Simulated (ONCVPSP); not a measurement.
**neptunium (Np): one change to an ONCV potential, before and after**

```
Element                 : neptunium
Generator               : ONCVPSP 4.0.1
Type                    : optimised norm-conserving Vanderbilt (ONCV)
Functional              : PBE
Relativity              : scalar-relativistic
Frozen core             : [Xe] 4f14 5d10
Valence charge          : 15
Reference configuration : 5f4 6s2 6p6 6d1 (charge +2)
Partial waves           : 6s: rc 1.50 bohr, ncon 4, nbas 7, qcut 3.8 1/bohr, 2 projectors, debl 1.8 Ha; 6p: rc 2.10 bohr, ncon 3, nbas 6, qcut 3.6 1/bohr, 2 projectors, debl 3.7 Ha; 6d: rc 2.95 bohr, ncon 3, nbas 6, qcut 3.1 1/bohr, 2 projectors, debl 2.6 Ha; 5f: rc 1.50 bohr, ncon 4, nbas 9, qcut 9.5 1/bohr, 2 projectors, debl 3 Ha
Local potential         : polynomial inside 1.40 bohr (lpopt 2, dvloc0 6 Ha)
Core correction         : none
```

In the s channel the program set the typed energies aside and used -2.325, 0.250 Ha.

Change: all radii scaled by about 0.79 (s 1.18, p 1.66, d 2.32, f 1.18 bohr); local potential polynomial inside 1.10 bohr (lpopt 2, dvloc0 6 Ha).

Cutoffs: the cutoffs (Ha) at which the residual kinetic energy of the hardest occupied pseudo-wave falls to 1 and 0.1 mHa per electron; they do not see the model core or the augmentation charge, which bear on the density cutoff. Errors are all-electron minus pseudo energies relative to the spin-unpolarised reference configuration.

Problem. How do hardness, ghosts and transferability respond?

Solution. The potential gets harder (50 Ha and 58 Ha → 110 Ha and 243 Ha); a bound ghost appears in s, which as a rule spoils a file; of the 3 tests that both files solve, the error grows in 1 and shrinks in 0 by more than 15 % and 0.3 meV (median size 6.5 → 11.2 meV). A smaller radius makes the pseudo-wave follow the all-electron one further in, where it bends more sharply, so more plane waves are needed.

| quantity | base | changed |
| --- | --- | --- |
| cutoff, loose | 50 Ha | 110 Ha |
| cutoff, tight | 58 Ha | 243 Ha |
| loose cutoff by channel | s 50 Ha, p 12 Ha, d 5.0 Ha, f 41 Ha | s 90 Ha, p 38 Ha, d 5.1 Ha, f 110 Ha |
| bound ghosts | none | s |
| GHOST(+) flags under 300 eV | s at 212.0 eV | p at 184.5 eV |
| tests with a reliable result | 3 of 4 | 3 of 4 |
| error for 5f4 6s2 6p6 6d1 7s2, meV [ΔE -19.07 eV] | +11 | +11 |
| error for 5f4 6s2 6p6 6d1 7s1, meV [ΔE -12.25 eV] | +6.5 | +6.7 |
| error for 5f4 6s2 6p6 6d0, meV [ΔE 18.35 eV] | -6.1 | -12 |

 A true bound ghost makes a file unfit for plane-wave use even where its test errors are small: the radial tests pick states by their node count and pass the ghost by.

Run times: of two timed runs behind this, the shorter took 5.6 s of wall time and the longer 5.8 s, on one thread (processor not recorded).
